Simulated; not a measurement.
Species: the radon ion Rn4+. Configuration: [Hg] 6p2. Method: scalar-relativistic Kohn-Sham, RPBE, spin-polarised, spherical densities, point nucleus; open shells are filled with parallel spins first (spin-orbit coupling, left out, can overturn this in heavy ions); computed with a radial shooting solver on a logarithmic mesh with Libxc functionals.

Unscreened Slater integrals over Kohn-Sham orbitals (eV). They are taken over the spin-up orbitals.

integral     value
F0(6p,6p)   11.741
F2(6p,6p)   6.5047
F0(6p,6s)   12.669
G1(6p,6s)   8.0860
F0(6p,5d)   14.176
F2(6p,5d)   4.8864
G1(6p,5d)   1.6824
G3(6p,5d)   1.5417
F0(6p,5p)   14.566
F2(6p,5p)   4.0304
G0(6p,5p)  0.71584
G2(6p,5p)  0.98519
F0(6s,6s)   14.001
F0(6s,5d)   16.393
G2(6s,5d)   3.1885
F0(6s,5p)   16.981
G1(6s,5p)   1.4565
F0(5d,5d)   22.940
F2(5d,5d)   12.138
F4(5d,5d)   8.1997
F0(5d,5p)   25.076
F2(5d,5p)   12.958
G1(5d,5p)   15.997
G3(5d,5p)   10.035
F0(5p,5p)   28.098
F2(5p,5p)   15.188

Derived for the open shells (J is the average intra-shell exchange parameter used in DFT+U). 6p: J = F2/5 = 1.301 eV.

Time and hardware: the run behind this took 0.36 s of wall time on one thread (processor not recorded).
